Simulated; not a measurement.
`[CH3][Al]1[CH2][SnH2]1` at its PBE0-D4/def2-TZVP geometry, where that method's forces vanish. Charge 0, multiplicity 1. Sn: def2 effective core potential.

```xyz
11

C    -0.7906    0.4348    2.2519
Al   -0.1477    0.0770    0.4529
C     0.2709    0.7820   -1.2840
Sn    0.7023   -1.4427   -1.4111
H    -1.6801   -0.1655    2.4652
H    -1.0405    1.4892    2.3925
H    -0.0326    0.1557    2.9900
H     1.1589    1.4011   -1.4279
H    -0.5214    1.1214   -1.9544
H    -0.2589   -2.1586   -2.6335
H     2.3396   -1.6944   -1.8416
```

Q: What forces (eV/Å) does r2SCAN-D4/def2-TZVPP give on these atoms? (Estimate.)

A: The calculation gave: 
```
C1   0.003  0.000 -0.011
Al2  0.014  0.000 -0.040
C3  -0.032  0.095  0.036
Sn4  0.004 -0.140  0.067
H5   0.020  0.021  0.017
H6   0.000 -0.025  0.015
H7  -0.031  0.010  0.000
H8  -0.013 -0.001 -0.021
H9   0.024  0.004 -0.009
H10  0.012  0.019 -0.026
H11 -0.001  0.016 -0.029
```

Wall times of runs on this molecule (11 atoms): PBE0-D4/def2-TZVPP single point, 1.7 s; PBE0-D4/def2-TZVP vibrational analysis, 80 s. They ran on 4 threads of Intel Xeon 6975P-C. The hosts were shared, and the program was a development build.
